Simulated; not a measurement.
Coupled-cluster diagnostics for ReS₂.

Geometry of the doublet (PBE0-D4/def2-TZVP):

```xyz
3

Re    0.046   -0.901    0.956
S    -0.959    0.139   -0.730
S     0.913    0.762   -0.225
```

In the def2 sets Re takes a core potential; there is no spin–orbit coupling. Correlated methods freeze 10 core orbitals; core or outer-core shells of Re are correlated, in sets that lack core-valence functions. Another isomer (quartet) lies 2.70 eV lower at PBE0-D4/def2-TZVP; other spin states weren't run for this one.

Estimate the CCSD(T) correlation energy, the shares of MP2 and (T), T1 and the reference's ⟨S²⟩ for: charge 0, doublet, own geometry in def2-TZVPP; and the rough time on 2 threads of AMD EPYC 9R14 on a shared host.


| state | basis | correlation (eV) | MP2 share (%) | (T) share (%) | T1 | ⟨S²⟩ (pure) | wall time | remarks |
| --- | --- | --- | --- | --- | --- | --- | --- | --- |
| charge 0, doublet, own geometry | def2-TZVPP | -22.809 | 91.3 | 6.0 | 0.129 | 2.64 (0.75) | 48 s | flagged by the program, large T1, spin-contaminated |
Customary marks for T1 are 0.02 (closed shells), 0.045 (open shells) and about 0.05 (3d metals). T1 exceeds 0.02 in 1 of 1 rows and 0.045 in 1; the higher it lies, the less the single-reference result can be trusted.
